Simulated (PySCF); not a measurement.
From one molecule to another.

First species: C₅H₃N₃S.
Structure used (GFN2-xTB), in Å, numbered top down from 1:
```
atom  x, y, z in Å
C1     2.2365   -0.0516    0.3884
C2     1.0385    0.4092    0.0447
C3    -0.1618   -0.3933    0.0924
N4    -0.1895   -1.6557    0.4788
S5    -1.6997   -2.2251    0.4017
N6    -2.3959   -0.8723   -0.1341
C7    -1.4735    0.0633   -0.2689
C8    -1.7690    1.3621   -0.7198
N9    -1.9540    2.4337   -1.0821
H10    3.1136    0.5694    0.3431
H11    2.3616   -1.0668    0.7243
H12    0.8944    1.4265   -0.2945
```

Second species: C4H4O3.
SMILES: `Cc1coc(=O)o1`

Levels: PBE0/def2-SVPD for dipole moment, HOMO energy, LUMO energy, HOMO–LUMO gap, static isotropic polarisability and electronic spatial extent ⟨r²⟩ about the centre of nuclear charge; TDDFT PBE0/def2-SVPD for lowest singlet excitation; TDA PBE0/def2-SVPD for lowest triplet excitation (Tamm–Dancoff); GFN2-xTB for rotational constant A and rotational constant C. Geometries: GFN2-xTB. All species are isolated and taken at one optimised geometry, non-relativistic unless stated; the electronic structure was computed with PySCF and density fitting.

The conformers computed, where there is a choice (atom-mapped SMILES and torsion angles):
- `[CH2:1]=[CH:2][c:3]1[n:4][s:5][n:6][c:7]1[C:8]#[N:9]`: C1–C2–C3–N4 0°

```tsv
property	column X	column Y
dipole moment	5.29 D	3.41 D
HOMO energy	-7.19 eV	-7.78 eV
LUMO energy	0.03 eV	-2.67 eV
HOMO–LUMO gap	7.22 eV	5.11 eV
lowest singlet excitation	6.31 eV	4.44 eV
lowest triplet excitation (Tamm–Dancoff)	4.21 eV	3.06 eV
static isotropic polarisability	54.9 au	96.2 au
electronic spatial extent ⟨r²⟩ about the centre of nuclear charge	668 bohr²	1299 bohr²
rotational constant A	7.125 GHz	1.723 GHz
rotational constant C	1.750 GHz	0.816 GHz
```

(1) Which column belongs to which species?

(2) How does each property change from the first species to the second?

## Answers

(1) Column X is the second species and column Y the first. The first has 12 atoms and 70 electrons, the second 11 and 52.

(2) dipole moment +1.88 D; HOMO energy +0.59 eV; LUMO energy +2.70 eV; HOMO–LUMO gap +2.11 eV; lowest singlet excitation +1.87 eV; lowest triplet excitation (Tamm–Dancoff) +1.15 eV; static isotropic polarisability -41.3 au; electronic spatial extent ⟨r²⟩ about the centre of nuclear charge -631 bohr²; rotational constant A +5.402 GHz; rotational constant C +0.934 GHz.

On the first: The vertical singlet–triplet gap S1 − T1 is 1.38 eV (TDDFT singlet less Tamm–Dancoff triplet; S1: HOMO→LUMO, weight 0.94; T1: HOMO→LUMO, weight 0.77). In wavenumbers S1 is 35800 cm⁻¹ (1 eV = 8065.54 cm⁻¹).

On the second: The principal polarisabilities are 37.9, 56.5 and 70.5 au; their mean is the isotropic value. A dipole of 5.29 D is allowed in Cs, and pure rotational transitions are dipole-allowed.

Timing: of two timed runs behind this (TDDFT PBE0/def2-SVPD; inputs of 11 to 12 atoms), the shorter took 18 s of wall time and the longer 38 s, on one thread of Arm Neoverse V1 or Arm Neoverse V2. The hosts were shared with other jobs.
